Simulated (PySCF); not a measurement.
C₆H₉FO₂.
Z-matrix (Å and degrees, PBE0-D3(BJ)/def2-SVP geometry), rows numbered from 1:
```
C 
C   1  1.5110
O   2  1.4068  1  107.95
C   3  1.3986  2  114.05  1   176.81
C   4  1.5356  3  111.57  2    61.53
C   5  1.5022  4  107.20  3   -56.36
O   6  1.2052  5  125.31  4  -119.30
C   6  1.5231  5  112.03  4    54.72
F   8  1.3781  2  109.06  1    57.08
H   1  1.0994  2  110.79  3  -177.06
H   1  1.0985  2  109.81  3   -56.72
H   1  1.0985  2  109.59  3    62.74
H   2  1.1123  1  110.12  3   119.93
H   4  1.0992  3  106.99  2  -177.47
H   4  1.1095  3  110.60  2   -60.40
H   5  1.1015  4  108.50  3    61.20
H   5  1.0985  4  112.00  3  -177.16
H   8  1.1017  2  111.48  1   -63.85
```

Level: wB97X-D/def2-SVPD in PySCF, non-relativistic, on one gas-phase PBE0-D3(BJ)/def2-SVP geometry that isn't relaxed in the solvent. The solvent is an IEF-PCM continuum (cavity from Bondi-type radii × 1.2), and excitations are vertical TDDFT with non-equilibrium linear response and a frozen core. Specific hydrogen bonds and non-electrostatic terms are outside this model.

Gas-phase singlets (H = HOMO, L = LUMO):

| state | E (eV) | λ (nm) | f | leading configurations |
| --- | --- | --- | --- | --- |
| S1 | 4.199 | 295 | 0.000 | H→L 95% |
| S2 | 6.242 | 199 | 0.030 | H-1→L 96% |
| S3 | 7.486 | 166 | 0.024 | H-2→L 90% |
| S4 | 7.764 | 160 | 0.030 | H→L+1 69%, H→L+4 20% |
| S5 | 7.933 | 156 | 0.003 | H-4→L 41%, H-3→L 34%, H-5→L 10% |

Question: What are the lowest 5 singlets in chloroform (ε = 4.711)?

Answer: 
```
state  E (eV)  λ (nm)      f           leading configurations  change by rank (eV)
   S1   4.262     291  0.001                          H→L 93%               +0.063
   S2   6.100     203  0.042                        H-1→L 95%               -0.142
   S3   7.337     169  0.033                        H-2→L 91%               -0.149
   S4   7.816     159  0.008  H-4→L 38%, H-3→L 31%, H→L+1 10%               +0.052
   S5   7.852     158  0.040   H→L+1 54%, H→L+4 16%, H→L+2 9%               -0.081
```

Question: The ground-state energy changes by -0.236 eV from gas to chloroform. By how much does the total energy of gas-phase S1 change?

Answer: E(S1) = E(S0) + excitation energy, so it changes by -0.236 + 0.063 = -0.173 eV: it is lowered less than the ground state, which is what a blue shift means. This is the vertical state, with the slow part of the continuum still set for S0.

Question: How do the frontier levels move from gas to chloroform?

Answer: 
```json
{"orbital": "LUMO+2", "gas (eV)": "2.69", "solvent (eV)": "2.94", "change (eV)": "+0.25", "Löwdin shares, gas": "C1 11 %, H10 10 %, H14 10 %, C4 9 %", "Löwdin shares, solvent": "C1 15 %, O7 12 %, H10 10 %, C5 8 %"}
{"orbital": "LUMO+1", "gas (eV)": "2.21", "solvent (eV)": "2.40", "change (eV)": "+0.19", "Löwdin shares, gas": "C4 11 %, C1 10 %, H13 8 %, C2 8 %", "Löwdin shares, solvent": "C1 10 %, C4 9 %, O3 8 %, C8 7 %"}
{"orbital": "LUMO", "gas (eV)": "0.70", "solvent (eV)": "0.70", "change (eV)": "0.00", "Löwdin shares, gas": "C6 36 %, O7 33 %, C5 6 %, C8 6 %", "Löwdin shares, solvent": "C6 37 %, O7 33 %, C5 6 %, C8 6 %"}
{"orbital": "HOMO", "gas (eV)": "-9.48", "solvent (eV)": "-9.52", "change (eV)": "-0.04", "Löwdin shares, gas": "O7 52 %, C6 12 %, C8 11 %, C5 9 %", "Löwdin shares, solvent": "O7 49 %, C6 12 %, C8 11 %, C5 9 %"}
{"orbital": "HOMO-1", "gas (eV)": "-10.02", "solvent (eV)": "-9.89", "change (eV)": "+0.13", "Löwdin shares, gas": "O3 53 %, C4 8 %, C2 8 %, C5 8 %", "Löwdin shares, solvent": "O3 51 %, C4 8 %, C5 8 %, C2 8 %"}
{"orbital": "HOMO-2", "gas (eV)": "-11.27", "solvent (eV)": "-11.13", "change (eV)": "+0.14", "Löwdin shares, gas": "O3 40 %, C4 12 %, C2 11 %, C8 5 %", "Löwdin shares, solvent": "O3 39 %, C4 12 %, C2 11 %, C8 5 %"}
{"orbital": "HOMO-3", "gas (eV)": "-12.07", "solvent (eV)": "-11.90", "change (eV)": "+0.17", "Löwdin shares, gas": "F9 14 %, C2 14 %, C1 14 %, C5 8 %", "Löwdin shares, solvent": "C1 16 %, C2 15 %, F9 11 %, C4 8 %"}
```

The HOMO–LUMO gap goes from 10.19 to 10.22 eV. Rows go by rank; for LUMO+2 the atom shares or the degeneracy differ between the runs, so the row needn't follow one orbital.

The run took 2.1 min wall on Arm Neoverse N1, one thread, no GPU, shared host with 64 logical CPUs at a one-minute load of 56, and the process peaked at 1.3 GiB of memory. This is the whole response run at wB97X-D/def2-SVPD in chloroform, SCF included.

wB97X-D is run here without its empirical dispersion term; that term would change no orbital, density or response property at a fixed geometry.
